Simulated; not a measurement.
H$_{8}$Al$_{2}$N$_{2}$, singlet, geometry from GFN2-xTB (such geometries of metal compounds can be far from the true shape); SVWN5/6-31G.

The program was given this input:
Input:
```yaml
crystal:
  periodic: [false, false, false]
  atoms:
    - {symbol: Al, position_ang: [1.39949262, -0.05426452, -0.08274767]}
    - {symbol: Al, position_ang: [-1.40111395, 0.05296653, -0.04945354]}
    - {symbol: N, position_ang: [0.05337804, 1.37265643, 0.06906683]}
    - {symbol: H, position_ang: [0.07660763, 2.17480882, -0.56043430]}
    - {symbol: H, position_ang: [0.07974619, 1.76790285, 1.01410143]}
    - {symbol: H, position_ang: [2.23319363, -0.07263054, 1.22511740]}
    - {symbol: H, position_ang: [2.02818604, -0.09276494, -1.49292128]}
    - {symbol: N, position_ang: [-0.05133783, -1.37102310, 0.09728935]}
    - {symbol: H, position_ang: [-0.08980404, -2.18537348, -0.51558383]}
    - {symbol: H, position_ang: [-0.05442858, -1.74763430, 1.05026356]}
    - {symbol: H, position_ang: [-2.20249696, 0.09720542, 1.27784972]}
    - {symbol: H, position_ang: [-2.06420809, 0.06392672, -1.44427014]}
basis:
  gaussian:
    orbitals: 6-31G
    occupation: {up: {"A1": 10, "A2": 2, "B1": 5, "B2": 7}, down: {"A1": 10, "A2": 2, "B1": 5, "B2": 7}}
hamiltonian:
  xc: {name: SVWN5}
```

**Question.** Predict the main parts of the log of this run.

**Answer.** 
```
Functional definition: SVWN5
the irreps are read with x along [-0.038, -0.999, 0.010], y along [-0.999, 0.038, 0.012] and z along [-0.012, -0.010, -1.000] of the geometry given
796 factors; integrals over basis functions are off by at most 2.0e-4 eV
mean field evaluation 1: about -16207.4778 eV, gradient 8.3e1 eV
mean field evaluation 2: about -16221.4487 eV, gradient 5.5e0 eV
mean field evaluation 4: about -16221.5870 eV, gradient 1.1e-1 eV
mean field evaluation 8: about -16221.5871 eV, gradient 2.0e-6 eV
mean field -16221.58708099 eV, -596.1323298399 hartree, gradient 2.0e-6 eV, S^2 0.000000; 0 other end points of the search recorded, 0 dependent functions left out
reference -16221.58713581 eV, -596.1323318544 hartree; 24, 24 occupied and 36, 36 virtual orbitals, 796 factors
Total energy: -16221.58713581 eV, -596.1323318544 hartree
```
